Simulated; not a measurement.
`C[CH2][Ga]([F])[F]` + HI → `[F][Ga]([F])[I]` + ethane at 600 K and 1 bar (ligand exchange at a Ga–C bond).

Computed with an electronic-structure code on PBE0-D4/def2-TZVP structures; ΔE is electronic, products minus reactants. CBS: MP2 limit from def2 TZ/QZ plus the TZ coupled-cluster correction, frozen cores. This one scheme is used for every species. Elements past krypton have def2 core potentials. For Ga, I outer-core shells are correlated without core-valence functions, which leaves a few kJ/mol of doubt a bond. Scalar relativity is left out up to krypton. One conformer a species, not always the lowest.

| species | CCSD(T)/CBS energy (Eh) | H − E (kJ/mol) | S (J/(mol·K)) |
| --- | --- | --- | --- |
| `C[CH2][Ga]([F])[F]` | -2202.73789 | 242.0 | 454.5 |
| HI | -298.03592 | 31.6 | 227.0 |
| `[F][Ga]([F])[I]` | -2421.09887 | 52.5 | 385.6 |
| `CC` | -79.71954 | 228.8 | 274.9 |

H − E and S are ideal-gas, rigid-rotor, harmonic terms from PBE0-D4/def2-TZVP, for one conformer and one mirror image of each species. 1 Eh = 2625.50 kJ/mol, R = 8.31446 J/(mol·K).

Problem. By hand: ΔE, ΔH, ΔS and ΔG.

Solution. ΔE = (-2421.09887) + (-79.71954) − (-2202.73789) − (-298.03592) = -0.04460 Eh = -117.1 kJ/mol. Δ(H − E) = 52.5 + 228.8 − 242.0 − 31.6 = 7.7, so ΔH = -109.4 kJ/mol. ΔS = 385.6 + 274.9 − 454.5 − 227.0 = -21.0 J/(mol·K). ΔG = -109.4 − 600 × (-21.0)/1000 = -96.8 kJ/mol.

Problem. By hand: the equilibrium constant, and the temperature at which ΔG would vanish if ΔH and ΔS stayed fixed.

Solution. log₁₀ K = −ΔG/(RT ln 10) = 8.4. ΔG = 0 at ΔH/ΔS = 5210 K, far beyond where these terms or the molecules hold.

ΔH outweighs TΔS. A doubt of 5 kJ/mol in ΔE shifts log₁₀ K by 0.4 here. Other conformers and mirror images would add mixing entropy, several J/(mol·K) or more a flexible species. Modes under 60 cm⁻¹, often nearly free rotors, make the harmonic entropy too high. These are equilibria of isolated gas molecules and say nothing of rates. Largest T1 diagnostic: 0.013 (customary marks: 0.02 for closed shells, 0.045 for open ones).

Wall-clock times of runs on species here (2 to 10 atoms): PBE0-D4/def2-TZVP relaxation (4 runs), 2 to 52 s each; PBE0-D4/def2-TZVP vibrational analysis (4 runs), 3.6 s to 2.6 min each. They ran on 2 to 4 threads of Arm Neoverse V1 or Arm Neoverse V2 (where recorded). Some hosts were shared, and the program was a development build.
